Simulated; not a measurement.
Results of a calculation; reference values are marked as such.
All-electron atom: No31+ in [Xe] 4f14 5d3. Code: a radial shooting solver on a logarithmic mesh with Libxc functionals. Model: non-relativistic Kohn-Sham, LDA (Slater exchange, Perdew-Wang correlation), spin-unpolarised, spherical densities, point nucleus; relativity is left out, which matters for an element this heavy.

Unscreened Slater integrals over Kohn-Sham orbitals (cm^-1).

integral,value
"F0(5d,5d)",315550
"F2(5d,5d)",167390
"F4(5d,5d)",116170
"F0(5d,5p)",320290
"F2(5d,5p)",170870
"G1(5d,5p)",216690
"G3(5d,5p)",139150
"F0(5d,5s)",322700
"G2(5d,5s)",169460
"F0(5d,4f)",393800
"F2(5d,4f)",119200
"F4(5d,4f)",60484
"G1(5d,4f)",33224
"G3(5d,4f)",36210
"G5(5d,4f)",30933
"F0(5p,5p)",325450
"F2(5p,5p)",175430
"F0(5p,5s)",328020
"G1(5p,5s)",227200
"F0(5p,4f)",402110
"F2(5p,4f)",125320
"G2(5p,4f)",34509
"G4(5p,4f)",33391
"F0(5s,5s)",330710
"F0(5s,4f)",406710
"G3(5s,4f)",34734
"F0(4f,4f)",697810
"F2(4f,4f)",368060
"F4(4f,4f)",239740
"F6(4f,4f)",175240

Derived for the open shells (J is the average intra-shell exchange parameter used in DFT+U). 5d: Racah B = F2/49 - 5 F4/441 = 2099 cm^-1, C = 35 F4/441 = 9220 cm^-1, C/B = 4.39, F4/F2 = 0.694, J = (F2 + F4)/14 = 20250 cm^-1.

The run behind this took 0.1 s of wall time on one thread (processor not recorded).
